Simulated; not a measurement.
The numbers below are computed, except where a source is named.
Neutral gallium, configuration [Ar] 3d10 4s1.5 4p1 5s0.5 (fractional occupations, a model configuration).

Level of theory: Dirac Kohn-Sham, XLYP, spin-unpolarised, spherical densities, finite nucleus; open shells fill j = l - 1/2 first; Fermi nuclear charge, rms radius 3.9973 fm (a radial shooting solver on a logarithmic mesh with Libxc functionals).

Energy parts (hartree):
| part | energy |
|---|---|
| total | -1944.52906 |
| kinetic | 1983.25038 |
| electron-nucleus | -4688.07733 |
| Hartree | 836.44158 |
| exchange-correlation | -76.14369 |

Orbitals (lengths in bohr, moments of r in powers of bohr):
| orbital | occ. | eigenvalue (hartree) | <r> | <r^4> | <1/r> |
|---|---|---|---|---|---|
| 1s1/2 | 2 | -376.0986 | 0.04859 | 0.00002598 | 31.31 |
| 2s1/2 | 2 | -46.49089 | 0.2176 | 0.005432 | 6.884 |
| 2p1/2 | 2 | -41.17526 | 0.1883 | 0.003841 | 6.845 |
| 2p3/2 | 4 | -40.15781 | 0.1918 | 0.004085 | 6.670 |
| 3s1/2 | 2 | -5.53839 | 0.6517 | 0.3917 | 2.193 |
| 3p1/2 | 2 | -3.82131 | 0.6718 | 0.4998 | 2.063 |
| 3p3/2 | 4 | -3.68769 | 0.6827 | 0.5333 | 2.020 |
| 3d3/2 | 4 | -0.81540 | 0.8048 | 1.918 | 1.658 |
| 3d5/2 | 6 | -0.79838 | 0.8111 | 1.987 | 1.646 |
| 4s1/2 | 1.5 | -0.40844 | 2.264 | 59.98 | 0.5783 |
| 4p1/2 | 1 | -0.15890 | 3.085 | 246.0 | 0.4235 |
| 4p3/2 | 0 | -0.15358 | 3.142 | 264.6 | 0.4153 |
| 5s1/2 | 0.5 | -0.04090 | 7.993 | 8892 | 0.1603 |
| 5p1/2 | 0 | -0.01457 | 12.23 | 47030 | 0.1042 |
| 5p3/2 | 0 | -0.01423 | 12.37 | 49010 | 0.1030 |

The highest occupied level is 5s1/2 at -1.113 eV. The configuration is held as typed, so some empty levels lie below it. The electron density at the nucleus is 2.826e+04 e/bohr^3. Summed over all electrons, <r^2> = 70.24 bohr^2, which gives a Langevin (diamagnetic) susceptibility term of -55.6 x 10^-6 cm^3/mol.

Timing: the calculation behind this took 0.15 s (wall time) on one thread (processor not recorded).
